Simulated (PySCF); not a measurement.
**Spin-rotation constants: `Brc1cc2[nH]ccc2s1`, C₆H₄BrNS**

Molfile (atoms numbered from 1):
```
C6H4BrNS
     RDKit          3D

 13 14  0  0  0  0  0  0  0  0999 V2000
    4.0970    0.5907    0.1601 Br  0  0  0  0  0  0  0  0  0  0  0  0
    2.2248    0.4463    0.0859 C   0  0  0  0  0  0  0  0  0  0  0  0
    1.5185   -0.7169    0.0606 C   0  0  0  0  0  0  0  0  0  0  0  0
    0.1373   -0.4366    0.0046 C   0  0  0  0  0  0  0  0  0  0  0  0
   -1.0347   -1.1245   -0.0402 N   0  0  0  0  0  0  0  0  0  0  0  0
   -2.0626   -0.2254   -0.0828 C   0  0  0  0  0  0  0  0  0  0  0  0
   -1.5729    1.0552   -0.0658 C   0  0  0  0  0  0  0  0  0  0  0  0
   -0.1738    0.9264   -0.0102 C   0  0  0  0  0  0  0  0  0  0  0  0
    1.2525    1.9003    0.0442 S   0  0  0  0  0  0  0  0  0  0  0  0
    1.9663   -1.6931    0.0810 H   0  0  0  0  0  0  0  0  0  0  0  0
   -1.1335   -2.1251   -0.0431 H   0  0  0  0  0  0  0  0  0  0  0  0
   -3.0806   -0.5579   -0.1223 H   0  0  0  0  0  0  0  0  0  0  0  0
   -2.1426    1.9612   -0.0897 H   0  0  0  0  0  0  0  0  0  0  0  0
  1  2  1  0
  2  3  2  0
  3  4  1  0
  4  5  1  0
  5  6  1  0
  6  7  2  0
  7  8  1  0
  8  9  1  0
  9  2  1  0
  8  4  2  0
  3 10  1  0
  5 11  1  0
  6 12  1  0
  7 13  1  0
M  END
```

Theory: GIAO PBE0/pcSseg-1 magnetisability, rotational g tensor and spin-rotation constants, non-relativistic, gas phase (PySCF 2.14.0). Geometry: GFN2-xTB.

The calculation is non-relativistic, which matters for the atoms heavier than Zn.

Q: Give the nuclear spin-rotation constants along the inertial axes (H = +C I·J) beside the isotropic shieldings.

A: Rotational constants 3.4410, 0.5081, 0.4427 GHz. A star marks the isotopologue with that one atom substituted, in its own axes.
```
atom  isotope  Caa (kHz)  Cbb (kHz)  Ccc (kHz)  mean (kHz)  σ (ppm)
 Br1     79Br      1.298      1.232      0.894       1.142   2070.5
  N5      14N      0.335      0.064      0.023       0.140    117.1
 H10       1H     -0.248      0.037     -0.048      -0.086     24.7
 H11       1H     -0.342      0.041     -0.046      -0.116     24.0
 H12       1H      0.316     -0.049     -0.046       0.074     24.8
 H13       1H     -0.205      0.030     -0.048      -0.074     25.1
  C2     13C*      1.576      0.149      0.100       0.608     47.7
  C3     13C*      1.299      0.182      0.066       0.516     68.1
  C4     13C*      1.459      0.183      0.084       0.575     48.6
  C6     13C*      1.452      0.158      0.074       0.561     63.6
  C7     13C*      1.199      0.183      0.053       0.478     80.2
  C8     13C*      1.419      0.186      0.078       0.561     53.0
  S9     33S*      1.115      0.199      0.130       0.481    327.3
```
For the geometry as given, no vibrational averaging.

Run time: the PySCF run behind this (13 atoms in its input) took 52 s of wall time on one thread of Arm Neoverse V1, with a peak memory of 0.98 GiB. The host was shared, so the time is rough.
